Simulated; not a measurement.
All-electron atom: neutral silver in [Kr] 4d10 6d1 (not the ground configuration).

Method: non-relativistic Kohn-Sham, SCAN, spin-polarised, spherical densities, point nucleus; open shells are filled with parallel spins first (spin-orbit coupling, left out, can overturn this in heavy ions); meta-GGA in the generalised Kohn-Sham scheme; relativity is left out, which matters for an element this heavy; computed with a radial shooting solver on a logarithmic mesh with Libxc functionals.

Energy parts (hartree):
part                        energy
total                  -5200.22224
kinetic                 5198.07095
electron-nucleus      -12373.97747
Hartree                 2122.27786
exchange-correlation    -146.59358

Orbitals (lengths in bohr, moments of r in powers of bohr):
orbital,occ.,eigenvalue (hartree),<r^4>
1s up,1,-903.3578,4.996e-06
1s down,1,-903.3578,4.996e-06
2s up,1,-130.9867,0.0009149
2s down,1,-130.9867,0.0009149
2p up,3,-121.7702,0.0006056
2p down,3,-121.7702,0.0006056
3s up,1,-24.30072,0.04165
3s down,1,-24.30072,0.04165
3p up,3,-20.55943,0.04159
3p down,3,-20.55943,0.04159
3d up,5,-13.69761,0.03775
3d down,5,-13.69761,0.03775
4s up,1,-3.56097,1.548
4s down,1,-3.56097,1.548
4p up,3,-2.38219,2.231
4p down,3,-2.38219,2.231
4d up,5,-0.52683,10.98
4d down,5,-0.52675,10.86
6d up,1,-0.01935,296500

The highest occupied level is 6d up at -0.527 eV. The spin density at the nucleus is 0.0008815 e/bohr^3 (1s -0.0000147, 2s -0.0000523, 3s 0.0000197, 4s 0.0009288). The electron density at the nucleus is 7.281e+04 e/bohr^3. Virial ratio -V/T = 2.00041.

Run time: the run behind this needed 0.17 s on one thread (processor not recorded).
